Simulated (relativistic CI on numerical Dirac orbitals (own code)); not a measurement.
## One change at a time: Fr LXXX

Base calculation: Dirac-Coulomb-Breit CI, separate exchange-only KLI orbitals for each configuration, a model potential for QED, unscaled Slater integrals.

Configuration list (outside the closed core 1s2): 2s²2p⁴, 2s2p⁵, 2p⁶, 2s²2p³3s, 2p⁵3s, 2s²2p³3p, 2p⁵3p, 2s²2p³3d, 2p⁵3d, 2s2p⁴3s, 2s2p⁴3p, 2s2p⁴3d, 2s²2p³4s, 2s²2p³4p, 2s²2p³4d, 2s²2p³4f, 2s²2p²3s², 2s²2p²3s3p, 2s²2p³5s, 2s²2p²3s3d, 2s²2p³5p, 2s²2p²3p², 2s2p⁴4s, 2s²2p³5d, 2s²2p³5f, 2s²2p³5g, 2s2p⁴4p, 2s²2p²3p3d, 2s2p⁴4d, 2s2p⁴4f, 2s2p³3s², 2s²2p²3d², 2s2p³3s3p, 2s2p³3s3d, 2s2p³3p², 2s2p³3p3d. Levels of other configurations are missing.

The lowest level and the first level of each name with at least 55 % of one term (blank where a level has no safe partner in the second run):

| Level | Base (eV) | Shift (eV) |
| --- | --- | --- |
| 2s²2p⁴ ³P2 | 0.0 | 0.0 |
| 2s²2p⁴ ¹S0 | 78.4 | +1.8 |
| 2s²2p⁴ ³P1 | 3004.6 | -0.7 |
| 2s²2p⁴ ¹D2 | 3022.7 | -0.7 |
| 2s2p⁵ ³P°2 | 3536.3 | -0.5 |
| 2s2p⁵ ¹P°1 | 3644.2 | 0.0 |
| 2s²2p⁴ ³P0 | 6068.8 | +4.4 |
| 2s2p⁵ ³P°0 | 6558.8 | -0.9 |
| 2s2p⁵ ³P°1 | 6601.1 | -0.7 |
| 2p⁶ ¹S0 | 7227.2 | -6.8 |
| 2s²2p³3p ³P0 | 13030.1 | +0.6 |
| 2s²2p³3d ³P°0 | 13126.9 | -0.1 |
| 2s²2p³3s ³S°1 | 14939.4 | -0.1 |
| 2s²2p³3s ³D°3 | 14947.8 | -0.1 |
| 2s²2p³3s ¹D°2 | 14959.7 | +0.2 |
| 2s²2p³3s ³P°0 | 15020.3 | +2.2 |
| 2s²2p³3s ³P°1 | 15023.7 | +1.6 |
| 2s²2p³3p ³D1 | 15171.8 | +1.3 |
| 2s2p⁴3s ⁵P3 | 15382.8 | -0.4 |
| 2s2p⁴3s ³P2 | 15422.4 | -1.5 |
| 2s2p⁴3s ³S1 | 15523.5 | -0.1 |
| 2s2p⁴3s ¹S0 | 15572.8 | -1.9 |

At this charge energies of transitions that change n are usually good to better than 1 %, and those within a shell (Δn = 0) to a few per cent.

**Question.** One thing was changed in a second run, which moved the levels as shown. Which?
A. Breit term removed
B. configuration mixing switched off
C. QED terms removed

**Answer.** B. Configuration mixing switched off. Without mixing, levels that were pushed by configurations of the same parity and J return to their single-configuration places.

LS names give the leading component of a level, which can be under half, so a name can repeat, a term be missing and a line seem to break the LS rules.

Time and hardware: of two timed runs behind this, the shorter took 5 s of wall time and the longer 5.7 s, on one thread (processor not recorded).
